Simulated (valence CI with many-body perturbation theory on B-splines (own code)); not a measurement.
## E1 transitions of Mt93+

Calculated by valence CI with perturbative core correlation (CI+MBPT): six valence electrons over a frozen Dirac-Fock core [Ne], radial functions for each j: 9 s, 9 p, 8 d, 6 f, 3 g, 1 h, with the one-electron correlation potential Σ1 (screened to all orders), the two-electron term Σ2, the three-electron term Σ3, Breit, model QED; selected single and double excitations, second order for the rest, scaled by the run's own slope (own B-spline code, finite nucleus).

The last digits are not significant, and no measured levels were compared; by estimate large intervals hold to a few tenths of a per cent, small ones and those within an open d or f shell to about a per cent. Among the levels kept, up to 1500 cm⁻¹ of a level comes from second order outside the variational space, and about a tenth of that is noise between levels of different J, which matters for small intervals.

Lines 51 to 100 of 177 in falling wavelength, among levels below 3389.0 eV, chosen from the strongest by gf and those to the six lowest levels. Wavelengths and rates use the calculated energies. Electric multipoles are in the length gauge with retardation, E1 and E2 with the static RPA response of the core. Weak lines are less certain than strong ones. Lines between different terms over intervals too small for the method are left out, as are lines whose strength nearly cancels. The highest levels of a list are the least certain.

Levels are named by their leading jj configuration (3d3/2^4 stands for four electrons in 3d with j = 3/2), which in mixed levels can hold well under half, so a name can repeat and another be missing. Letters in brackets count levels of one name in rising energy.

```tsv
λ vac (nm)	Upper	Lower	A (s⁻¹)	log gf	Branch %
3.303	(3s^2 3p1/2 3p3/2^2 3d3/2) J=0	(3s^2 3p1/2 3p3/2^3) J=1	4.58e+10	-2.13	25.9
3.298	(3s^2 3p1/2^2 3d3/2 3d5/2) J=3	(3s^2 3p1/2^2 3p3/2 3d5/2) J=3	9.45e+09	-1.97	0.3
3.295	(3s 3p1/2^2 3p3/2^2 3d3/2) J=2 [c]	(3s^2 3p1/2 3p3/2^2 3d3/2) J=3 [b]	2.11e+10	-1.77	0.0
3.273	(3s 3p1/2^2 3p3/2^2 3d3/2) J=1 [b]	(3s^2 3p1/2 3p3/2^2 3d3/2) J=0	4.47e+10	-1.67	0.2
3.258	(3s^2 3p1/2 3p3/2 3d3/2^2) J=3 [a]	(3s^2 3p1/2 3p3/2^2 3d3/2) J=4	1.37e+11	-0.82	0.6
3.251	(3s 3p1/2^2 3p3/2^2 3d3/2) J=1 [b]	(3s^2 3p1/2 3p3/2^2 3d3/2) J=2 [a]	4.29e+10	-1.69	0.2
3.228	(3s^2 3p1/2^2 3d3/2 3d5/2) J=1	(3s^2 3p1/2^2 3p3/2 3d5/2) J=1	8.74e+09	-2.39	0.3
3.227	(3s^2 3p1/2 3p3/2 3d3/2^2) J=1	(3s^2 3p1/2 3p3/2^2 3d3/2) J=1 [b]	4.07e+10	-1.72	0.3
3.226	(3s 3p1/2^2 3p3/2^2 3d3/2) J=3	(3s 3p1/2^2 3p3/2^3) J=2	2.92e+10	-1.50	0.2
3.221	(3s^2 3p1/2 3p3/2 3d3/2^2) J=2	(3s^2 3p1/2 3p3/2^2 3d3/2) J=2 [a]	8.21e+09	-2.19	0.1
3.207	(3s 3p1/2^2 3p3/2^2 3d3/2) J=0	(3s^2 3p1/2 3p3/2^2 3d3/2) J=1 [b]	2.43e+11	-1.43	0.9
3.166	(3s^2 3p1/2^2 3p3/2 3d3/2) J=2	(3s^2 3p1/2^2 3p3/2^2) J=2	2.54e+10	-1.72	100.0
3.151	(3s^2 3p1/2^2 3d3/2^2) J=2	(3s^2 3p1/2^2 3p3/2 3d3/2) J=1	2.40e+10	-1.75	32.3
3.150	(3s^2 3p1/2^2 3d3/2 3d5/2) J=2	(3s^2 3p1/2^2 3p3/2 3d5/2) J=3	1.89e+10	-1.85	0.6
3.148	(3s 3p1/2^2 3p3/2^2 3d3/2) J=1 [b]	(3s^2 3p1/2 3p3/2^2 3d3/2) J=1 [a]	1.86e+10	-2.08	0.1
3.142	(3s^2 3p1/2^2 3d3/2^2) J=2	(3s^2 3p1/2^2 3p3/2 3d3/2) J=3	2.08e+10	-1.81	27.9
3.135	(3s 3p1/2^2 3p3/2^2 3d3/2) J=1 [c]	(3s^2 3p1/2 3p3/2^2 3d3/2) J=2 [b]	1.89e+10	-2.08	0.0
3.111	(3s^2 3p1/2 3p3/2 3d3/2^2) J=1	(3s^2 3p1/2 3p3/2^2 3d3/2) J=2 [a]	6.06e+09	-2.58	0.1
3.111	(3s^2 3p1/2^2 3d3/2 3d5/2) J=4	(3s^2 3p1/2^2 3p3/2 3d5/2) J=3	1.01e+10	-1.88	0.3
3.100	(3s 3p1/2^2 3p3/2^2 3d3/2) J=2 [b]	(3s^2 3p1/2 3p3/2^2 3d3/2) J=1 [b]	1.28e+10	-2.04	0.0
3.081	(3s 3p1/2^2 3p3/2^2 3d3/2) J=2 [c]	(3s^2 3p1/2 3p3/2^2 3d3/2) J=2 [b]	1.02e+10	-2.14	0.0
3.075	(3s^2 3p1/2^2 3d3/2 3d5/2) J=3	(3s^2 3p1/2^2 3p3/2 3d5/2) J=2	1.75e+10	-1.76	0.6
3.072	(3s 3p1/2^2 3p3/2^2 3d3/2) J=2 [b]	(3s^2 3p1/2 3p3/2^2 3d3/2) J=3 [a]	2.29e+10	-1.79	0.1
3.058	(3s^2 3p1/2 3p3/2 3d3/2^2) J=4	(3s^2 3p1/2 3p3/2^2 3d3/2) J=4	1.43e+10	-1.74	0.0
3.055	(3s^2 3p1/2^2 3p3/2 3d3/2) J=3	(3s^2 3p1/2^2 3p3/2^2) J=2	1.07e+10	-1.98	100.0
3.053	(3s^2 3p1/2 3p3/2^2 3d3/2) J=2 [b]	(3s^2 3p1/2 3p3/2^3) J=2	1.47e+10	-1.99	0.3
3.047	(3s^2 3p1/2^2 3p3/2 3d3/2) J=1	(3s^2 3p1/2^2 3p3/2^2) J=2	3.97e+10	-1.78	70.1
3.046	(3s^2 3p1/2 3p3/2 3d3/2^2) J=3 [b]	(3s^2 3p1/2 3p3/2^2 3d3/2) J=4	1.27e+10	-1.91	0.0
3.032	(3s^2 3p1/2^2 3d3/2^2) J=2	(3s^2 3p1/2^2 3p3/2 3d3/2) J=2	2.96e+10	-1.69	39.8
2.997	(3s^2 3p1/2 3p3/2 3d3/2^2) J=2	(3s 3p1/2^2 3p3/2^3) J=2	4.09e+09	-2.56	0.1
2.995	(3s^2 3p1/2 3p3/2 3d3/2^2) J=4	(3s^2 3p1/2 3p3/2^2 3d3/2) J=3 [a]	1.03e+10	-1.90	0.0
2.957	(3s^2 3p1/2^2 3d3/2 3d5/2) J=3	(3s^2 3p1/2^2 3p3/2 3d5/2) J=4	1.37e+10	-1.90	0.5
2.910	(3s^2 3p1/2 3p3/2 3d3/2^2) J=3 [b]	(3s^2 3p1/2 3p3/2^2 3d3/2) J=2 [a]	1.35e+10	-1.92	0.0
2.901	(3s 3p1/2^2 3p3/2^2 3d3/2) J=1 [c]	(3s^2 3p1/2 3p3/2^2 3d3/2) J=1 [b]	1.65e+10	-2.20	0.0
2.894	(3s^2 3p1/2 3p3/2 3d3/2^2) J=3 [a]	(3s 3p1/2^2 3p3/2^3) J=2	3.90e+09	-2.47	0.0
2.872	(3s^2 3p1/2^2 3d3/2 3d5/2) J=1	(3s^2 3p1/2^2 3p3/2 3d5/2) J=2	3.21e+10	-1.92	1.0
2.869	(3s^2 3p1/2 3p3/2^2 3d3/2) J=3 [b]	(3s^2 3p1/2 3p3/2^3) J=2	5.54e+09	-2.32	0.0
2.835	(3s^2 3p1/2^2 3d3/2^2) J=0	(3s^2 3p1/2^2 3p3/2 3d3/2) J=1	1.03e+11	-1.91	100.0
2.832	(3s 3p1/2^2 3p3/2^2 3d3/2) J=2 [c]	(3s^2 3p1/2 3p3/2^2 3d3/2) J=3 [a]	4.50e+10	-1.57	0.0
2.808	(3s 3p1/2^2 3p3/2^2 3d3/2) J=1 [c]	(3s^2 3p1/2 3p3/2^2 3d3/2) J=2 [a]	3.33e+10	-1.93	0.0
2.806	(3s^2 3p1/2^2 3d3/2 3d5/2) J=4	(3s^2 3p1/2^2 3p3/2 3d5/2) J=4	4.18e+10	-1.35	1.4
2.799	(3s 3p1/2^2 3p3/2^2 3d3/2) J=2 [b]	(3s 3p1/2^2 3p3/2^3) J=2	7.84e+09	-2.34	0.0
2.765	(3s 3p1/2^2 3p3/2^2 3d3/2) J=2 [c]	(3s^2 3p1/2 3p3/2^2 3d3/2) J=2 [a]	8.20e+09	-2.33	0.0
2.749	(3s^2 3p1/2 3p3/2^2 3d3/2) J=2 [c]	(3s^2 3p1/2 3p3/2^3) J=2	7.59e+09	-2.37	0.0
2.607	(3s^2 3p1/2 3p3/2^2 3d3/2) J=1 [c]	(3s^2 3p1/2 3p3/2^3) J=1	2.55e+10	-2.11	0.0
2.541	(3s^2 3p1/2 3p3/2^2 3d3/2) J=1 [d]	(3s^2 3p1/2 3p3/2^3) J=2	1.19e+10	-2.46	0.0
1.414	(3s^2 3p1/2^2 3d5/2^2) J=2	(3s^2 3p1/2^2 3p3/2 3d5/2) J=1	1.48e+12	-0.65	24.7
1.409	(3s^2 3p1/2^2 3d5/2^2) J=4	(3s^2 3p1/2^2 3p3/2 3d5/2) J=3	3.98e+12	0.03	72.6
1.400	(3s^2 3p1/2^2 3d3/2 3d5/2) J=3	(3s^2 3p1/2^2 3p3/2 3d3/2) J=3	4.99e+11	-0.99	17.9
1.396	(3s^2 3p1/2^2 3p3/2 3d5/2) J=2	(3s^2 3p1/2^2 3p3/2^2) J=2	1.83e+12	-0.57	100.0
```

The calculation behind this took 6.8 min (wall time) on one thread of Intel Xeon at 2.3 GHz. The host was shared with other jobs, which can slow a run.
